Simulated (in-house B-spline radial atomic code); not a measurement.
Radial electron density of No VII (No6+), [Rn] 5f9 10d1. Computed with a B-spline radial code for spherical atoms: Dirac-Hartree-Fock, average of configuration, Fermi nucleus of rms radius 5.89892 fm.

Columns: r (bohr), 4πr²n(r) (electrons per bohr), bar.

```
0.000196    4.748 #
0.000254    6.944 ##
 0.00033    10.03 ##
0.000427     14.2 ###
0.000554    19.93 ####
0.000718     27.6 ######
0.000931    37.72 ########
 0.00121    50.91 ###########
 0.00156    66.84 ###############
 0.00203    86.61 ###################
 0.00263    108.5 ########################
 0.00341    131.2 #############################
 0.00442    151.5 #################################
 0.00573    165.4 ####################################
 0.00742    169.3 #####################################
 0.00963    162.5 ###################################
  0.0125    150.7 #################################
  0.0162    145.8 ################################
   0.021    158.8 ###################################
  0.0272    185.5 ########################################
  0.0352    202.5 ############################################
  0.0457    189.4 #########################################
  0.0592    166.8 ####################################
  0.0768      177 ######################################
  0.0995    201.4 ############################################
   0.129      176 ######################################
   0.167    133.9 #############################
   0.217    145.5 ################################
   0.281    142.8 ###############################
   0.364    86.35 ###################
   0.473    56.09 ############
   0.613    52.95 ############
   0.794    38.21 ########
    1.03    23.13 #####
    1.33    12.89 ###
    1.73    4.679 #
    2.24   0.8998 
    2.91   0.0999 
    3.77 0.008112 
    4.89  0.05374 
    6.33  0.01747 
    8.21   0.0547 
    10.6  0.07669 
    13.8   0.1289 
    17.9 0.008381 
    23.2 3.249e-05 
    30.1 7.401e-09 
      39 3.759e-14
```

On this grid the curve has 6 maxima, near 0.00742, 0.0352, 0.0995, 0.217, 4.89, 13.8 bohr.

The 5f5/2 radial function P(r) = rR(r), positive near the nucleus, with its small component Q(r) (sign convention: Q ≈ (P' + κP/r)/2c):

```csv
r (bohr),P,Q
0.0162,0.001856,0.002314
0.0272,0.01016,0.007781
0.0457,0.0488,0.02176
0.0768,0.1851,0.04515
0.129,0.4748,0.05712
0.217,0.6149,0.02476
0.364,-0.06478,-0.02317
0.613,-1.066,-0.02545
1.03,-0.9623,-0.006007
1.73,-0.3026,0.0002013
2.91,-0.02477,0.0001125
```

Cost: the calculation behind this took 1.5 s of wall time on one thread (processor not recorded).
